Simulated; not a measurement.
Reactions of GaH3SZn (`[ZnH][S][GaH2]`).

Gas-phase electronic energies from the program, PBE0-D4/def2-TZVP geometries. CBS: MP2 limit from def2 TZ/QZ plus the TZ coupled-cluster correction, frozen cores. This one scheme is used for every species, atoms too. Functionals use def2-TZVPP. B3LYP here is the variant with VWN-RPA as its local correlation; programs differ in this. Open shells (•) are unrestricted, without spin–orbit coupling. Spin–orbit coupling would lower the free atoms: a little for S; clearly for Ga. For Ga outer-core shells are correlated without core-valence functions, so the limit isn't a true one: a few kJ/mol of doubt a bond, and 10 to 20 or more in all where bonds break to atoms. Scalar relativity is left out up to krypton. Each species was taken in one conformer, which may not be the lowest.

```
                                                      reaction  CCSD(T)/CBS(def2) (kJ/mol)
       `[ZnH][S][GaH2]` + `NCF` → `FC[NH][ZnH]` + `[SH][GaH2]`                          90
    `[ZnH][S][GaH2]` + `N=CO` → `O/C=[N]/[ZnH]` + `[SH][GaH2]`                           ?
                `[ZnH][S][GaH2]` → Ga• + 3 H• + S• + Zn (atom)                        1311
         `[ZnH][S][GaH2]` + CH₃OH → `C[O][ZnH]` + `[SH][GaH2]`                           ?
`[ZnH][S][GaH2]` + `[SiH3]Cl` → `Cl[SiH2][ZnH]` + `[SH][GaH2]`                          95
      `[ZnH][S][GaH2]` + `BNC` → `B[N](C)[ZnH]` + `[SH][GaH2]`                          91
  `[ZnH][S][GaH2]` + silanol → `[SiH3][O][ZnH]` + `[SH][GaH2]`                          33
```

(1) Fill in the missing values. (An estimate is asked.)

Largest T1 diagnostic: 0.017, for Zn (atom).

## Answers

(1) Computed: `[ZnH][S][GaH2]` + `N=CO` → `O/C=[N]/[ZnH]` + `[SH][GaH2]`: +83.6 kJ/mol; `[ZnH][S][GaH2]` + CH₃OH → `C[O][ZnH]` + `[SH][GaH2]`: +70.7 kJ/mol.

Wall times of runs on species here (5 to 10 atoms): PBE0-D4/def2-TZVPP single point (14 runs), 0.85 to 2.6 s each; CCSD(T)/def2-TZVPP single point (7 runs), 2.6 to 13 s each; PBE0-D4/def2-TZVP relaxation (14 runs), 4.7 to 27 s each; PBE0-D4/def2-TZVP vibrational analysis (12 runs), 13 to 69 s each. They ran on 2 to 4 threads of various AMD EPYC, Arm Neoverse and Intel Xeon processors (where recorded). Some hosts were shared, and the program was a development build.
